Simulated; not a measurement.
```yaml
crystal:
  periodic: [false, false, false]
  atoms:
    - {symbol: B, position_ang: [-0.606585, 0.740021, 0.456013]}
    - {symbol: C, position_ang: [0.739778, 0.840591, -0.321168]}
    - {symbol: O, position_ang: [1.060302, -0.269637, -0.886432]}
    - {symbol: Si, position_ang: [-0.165005, -1.184207, 0.084031]}
    - {symbol: H, position_ang: [-1.406489, 0.942590, -0.447526]}
    - {symbol: H, position_ang: [-0.822285, 1.360741, 1.454941]}
    - {symbol: H, position_ang: [1.458296, 1.655391, -0.487925]}
    - {symbol: H, position_ang: [-0.863413, -2.119468, -0.840767]}
    - {symbol: H, position_ang: [0.694002, -2.012322, 0.971734]}
basis:
  gaussian: {orbitals: def2-mTZVPP}
hamiltonian: {xc: {name: RPBE}}
```

```sh
$ dft run in.yaml --threads 2 --pin off --events-out ev --progress --plain --max-ram 4352MiB
```

Shortened log:

```
Functional definition: RPBE
1043 factors; their error is unknown
mean field evaluation 1: about -11712.0930 eV, gradient 5.3e1 eV
mean field evaluation 2: about -11698.1284 eV, gradient 9.1e1 eV
mean field evaluation 4: about -11718.8434 eV, gradient 1.0e1 eV
mean field evaluation 8: about -11719.1072 eV, gradient 1.5e-1 eV
mean field evaluation 16: about -11719.0905 eV, gradient 1.3e-4 eV
mean field -11719.09054197 eV, -430.6686339325 hartree, gradient 3.4e-5 eV, S^2 0.000000; 0 other end points of the search recorded, 0 dependent functions left out
reference -11719.09058753 eV, -430.6686356067 hartree; 19, 19 occupied and 95, 95 virtual orbitals, 1043 factors
Total energy: -11719.09058753 eV, -430.6686356067 hartree
```

Run time 1.4 s (2 threads of an Intel Xeon 6975P-C on a shared host); peak host memory 0.38 GiB.
